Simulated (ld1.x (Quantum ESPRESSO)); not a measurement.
## Am (Z = 95) ultrasoft: all-electron and pseudo phase curves

- Element: americium (Am)
- Generator: ld1.x (Quantum ESPRESSO) 7.5
- Type: ultrasoft
- Functional: LDA (PZ)
- Relativity: scalar-relativistic
- Frozen core: [Xe] 4f14 5d10
- Valence charge: 17
- Reference configuration: 5f7 6s2 6p6 6d0 7s1 7p1
- Partial waves: 6s (bound): rcut 2.05, rcutus 2.50 bohr; 7s (bound): rcut 2.05, rcutus 2.50 bohr; 6p (bound): rcut 2.40, rcutus 2.50 bohr; 7p (bound): rcut 2.40, rcutus 2.50 bohr; 6d (bound, empty): rcut 2.30, rcutus 2.50 bohr; 6d channel at 1 Ry: rcut 2.30, rcutus 2.50 bohr; 5f (bound): rcut 1.30, rcutus 1.75 bohr; 5f channel at 2.15 Ry: rcut 1.30, rcutus 1.75 bohr
- Local potential: all-electron potential smoothed inside 2.00 bohr (lloc = -1)
- Core correction: Bessel-smoothed model core inside 1.80 bohr
- Augmentation charge: built from norm-conserving waves at rcut, not smoothed further

The phase is arctan(r·u′/u) with u = r·R(r), unwrapped; energies in Ry, scanned from -6 to 5 Ry. A pole is an energy at which the radial function vanishes at the test radius. The pseudo phase is shifted by a multiple of π to meet the all-electron one at the reference energy, and phase errors are pseudo minus all-electron; the curves can meet again beyond the range given. Levels narrower than the energy grid can be missing from the lists of poles.

**Question.** For each channel, where are the poles, and over which energies does the pseudopotential scatter like the atom?

**Answer.**

| channel | radius (bohr) | reference energy (Ry) | poles, all-electron | poles, pseudo | unbroken range about the reference energy with phases within 0.05 rad | phase error 1 Ry above the reference energy (rad) |
| --- | --- | --- | --- | --- | --- | --- |
| s | 2.69 | -0.37 | -3.76, 3.73 | -3.83, 2.33 | not even at the reference energy | +1.309 |
| p | 2.69 | -0.13 | -1.37 | -1.58, -0.77 | not even at the reference energy | +0.219 |
| d | 2.69 | -0.19 | 1.42 | 1.35 | not even at the reference energy | -0.021 |
| f | 2.69 | -0.31 | -0.16 | -0.24, 4.82 | not even at the reference energy | -0.019 |

An occupied level of the Bessel-basis test differs from the generator's by 0.51 Ry, so cutoffs and ghosts were not judged. Its overlap operator is not positive definite in a basis up to 400 Ry (lowest eigenvalue s -0.02), so the file is unfit for use: the generalised eigenproblem breaks down once the basis is large enough, and its test numbers describe a broken file. The potential misses its own reference levels by up to 1.1 eV, so it is not fit for use.

Phases in the f channel:

| E (Ry) | all-electron | pseudo |
| --- | --- | --- |
| -6.00 | 1.425 | 1.424 |
| -5.48 | 1.418 | 1.417 |
| -4.96 | 1.411 | 1.410 |
| -4.44 | 1.403 | 1.402 |
| -3.92 | 1.393 | 1.392 |
| -3.40 | 1.381 | 1.379 |
| -2.88 | 1.366 | 1.364 |
| -2.36 | 1.347 | 1.344 |
| -1.84 | 1.319 | 1.315 |
| -1.32 | 1.274 | 1.265 |
| -0.80 | 1.153 | 1.111 |
| -0.28 | -1.299 | -1.511 |
| 0.24 | -1.787 | -1.809 |
| 0.76 | -1.917 | -1.937 |
| 1.28 | -2.094 | -2.131 |
| 1.80 | -2.512 | -2.620 |
| 2.32 | -3.544 | -3.705 |
| 2.84 | -4.228 | -4.291 |
| 3.36 | -4.469 | -4.501 |
| 3.88 | -4.582 | -4.605 |
| 4.40 | -4.651 | -4.671 |
| 4.92 | -4.700 | -4.721 |

The calculation behind this took 3 s of wall time on one thread (processor not recorded).
